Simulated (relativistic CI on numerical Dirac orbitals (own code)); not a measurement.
**Line list: Forbidden lines, Rg61+**

Method of calculation: Dirac-Coulomb-Breit CI, orbitals from a KLI potential per configuration, model QED (radiative potential, 1s self-energy scaled to tabulated hydrogen-like ionisation energies up to Z = 110 and extrapolated), unscaled Slater integrals (own radial code, finite nucleus).

Configurations in the expansion (outside the closed core [Ar] 3d10): 4s2 4p6 4d10 4f4, 4s2 4p6 4d9 4f5, 4s2 4p6 4d10 4f3 5s, 4s2 4p5 4d10 4f5, 4s2 4p6 4d10 4f3 5p, 4s2 4p6 4d10 4f2 5s2, 4s2 4p6 4d9 4f4 5s, 4s 4p6 4d10 4f5, 4s2 4p6 4d10 4f2 5s 5p, 4s2 4p6 4d10 4f3 5d, 4s2 4p6 4d9 4f3 5s2, 4s2 4p6 4d10 4f2 5s 5d, 4s2 4p6 4d10 4f2 5p2, 4s2 4p6 4d10 4f3 5f, 4s2 4p6 4d10 4f3 5g, 4s2 4p6 4d10 4f2 5p 5d, 4p6 4d10 4f6, 4s2 4p6 4d10 4f3 6s, 4s2 4p5 4d10 4f3 5s2, 4s2 4p6 4d10 4f3 6d. Levels of other configurations are missing.

```csv
λ vac (nm),Lower,Upper,Type,A (s⁻¹),gf,Branching (%)
25.671,4s2 4p6 4d10 4f4 5I_4 [5],4s2 4p6 4d10 4f4 3F_4 [33],M1,1.35e+05,1.20e-05,18.3
26.134,4s2 4p6 4d10 4f4 5I_5 [4],4s2 4p6 4d10 4f4 5I_5 [26],M1,2.52e+05,2.83e-05,21.6
26.200,4s2 4p6 4d10 4f4 5I_5 [4],4s2 4p6 4d10 4f4 3H_4 [25],M1,2.56e+05,2.37e-05,16.9
26.480,4s2 4p6 4d10 4f4 3K_6 [7],4s2 4p6 4d10 4f4 3I_6 [35],M1,2.12e+05,2.90e-05,46.3
27.597,4s2 4p6 4d10 4f4 3H_4 [1],4s2 4p6 4d10 4f4 3G_3 [10],M1,2.49e+05,1.99e-05,92.3
28.054,4s2 4p6 4d10 4f4 3G_3 [10],4s2 4p6 4d10 4f4 3F_4 [33],M1,1.81e+05,1.92e-05,24.6
28.235,4s2 4p6 4d10 4f4 3L_7 [8],4s2 4p6 4d10 4f4 3L_8 [32],M1,2.46e+05,4.99e-05,97.9
28.676,4s2 4p6 4d10 4f4 5I_4 [5],4s2 4p6 4d10 4f4 5I_5 [26],M1,7.27e+05,9.86e-05,62.5
28.755,4s2 4p6 4d10 4f4 5I_4 [5],4s2 4p6 4d10 4f4 3H_4 [25],M1,8.94e+05,9.98e-05,59.0
29.148,4s2 4p6 4d10 4f4 3M_8 [9],4s2 4p6 4d10 4f4 3M_9 [30],M1,5.22e+05,1.26e-04,99.9
29.200,4s2 4p6 4d10 4f4 5G_3 [12],4s2 4p6 4d10 4f4 3F_4 [33],M1,3.09e+05,3.55e-05,42.0
29.309,4s2 4p6 4d10 4f4 5F_1 [6],4s2 4p6 4d10 4f4 5F_2 [27],M1,7.29e+05,4.69e-05,59.1
30.342,4s2 4p6 4d10 4f4 3G_3 [10],4s2 4p6 4d10 4f4 3G_3 [28],M1,3.37e+05,3.26e-05,29.3
30.370,4s2 4p6 4d10 4f4 3H_4 [1],4s2 4p6 4d10 4f4 5I_4 [5],M1,6.58e+05,8.19e-05,99.9
30.548,4s2 4p6 4d10 4f4 5I_5 [4],4s2 4p6 4d10 4f4 5I_6 [22],M1,1.40e+06,2.55e-04,91.2
30.797,4s2 4p6 4d10 4f4 5G_2 [11],4s2 4p6 4d10 4f4 3G_3 [28],M1,6.54e+05,6.51e-05,56.8
31.621,4s2 4p6 4d10 4f4 3I_5 [14],4s2 4p6 4d10 4f4 3H_5 [36],M1,3.15e+05,5.20e-05,57.2
31.730,4s2 4p6 4d10 4f4 3P_2 [13],4s2 4p6 4d10 4f4 5S_2 [31],M1,6.41e+05,4.84e-05,62.4
31.765,4s2 4p6 4d10 4f4 3I_5 [14],4s2 4p6 4d10 4f4 3I_6 [35],M1,1.96e+05,3.86e-05,42.8
31.779,4s2 4p6 4d10 4f4 3G_3 [10],4s2 4p6 4d10 4f4 3H_4 [25],M1,3.43e+05,4.67e-05,22.6
31.781,4s2 4p6 4d10 4f4 3F_2 [2],4s2 4p6 4d10 4f4 5G_3 [12],M1,8.27e+05,8.77e-05,95.7
32.283,4s2 4p6 4d10 4f4 3L_7 [8],4s2 4p6 4d10 4f4 3M_8 [24],M1,2.35e+05,6.26e-05,31.9
32.729,4s2 4p6 4d10 4f4 3F_2 [2],4s2 4p6 4d10 4f4 5G_2 [11],M1,3.71e+05,2.98e-05,99.9
32.738,4s2 4p6 4d10 4f4 3M_8 [9],4s2 4p6 4d10 4f4 3M_8 [24],M1,5.03e+05,1.37e-04,68.1
32.928,4s2 4p6 4d10 4f4 3K_6 [7],4s2 4p6 4d10 4f4 5I_7 [23],M1,4.88e+05,1.19e-04,60.0
33.623,4s2 4p6 4d10 4f4 3L_7 [8],4s2 4p6 4d10 4f4 5I_7 [23],M1,3.19e+05,8.11e-05,39.3
33.858,4s2 4p6 4d10 4f4 3H_4 [1],4s2 4p6 4d10 4f4 5I_5 [4],M1,8.56e+05,1.62e-04,100.0
35.154,4s2 4p6 4d10 4f4 3F_2 [2],4s2 4p6 4d10 4f4 5F_1 [6],M1,4.19e+05,2.33e-05,100.0
35.257,4s2 4p6 4d10 4f4 3P_0 [3],4s2 4p6 4d10 4f4 5D_1 [16],M1,5.49e+05,3.07e-05,93.1
36.809,4s2 4p6 4d10 4f4 3K_6 [7],4s2 4p6 4d10 4f4 5I_6 [22],M1,1.32e+05,3.48e-05,8.6
```

Terms are leading LS components. Brackets give the number of a level in order of energy, since labels repeat. The list gives strong lines, with weight on those to low levels, among the lowest 400 of 9864 levels, so that lines to higher ones, which can be the strongest, are missing. Levels whose partners in the same complex of configurations lie outside the list can be far off, and so can their lines. Rates are taken at the computed energies, electric ones in the length gauge.

At this charge energies of transitions that change n are usually good to better than 1 %, and those within a shell (Δn = 0) to a few per cent.

LS names give the leading component of a level, which can be under half, so a name can repeat, a term be missing and a line seem to break the LS rules.

Time and hardware: the calculation behind this took 12 s on one thread (processor not recorded).
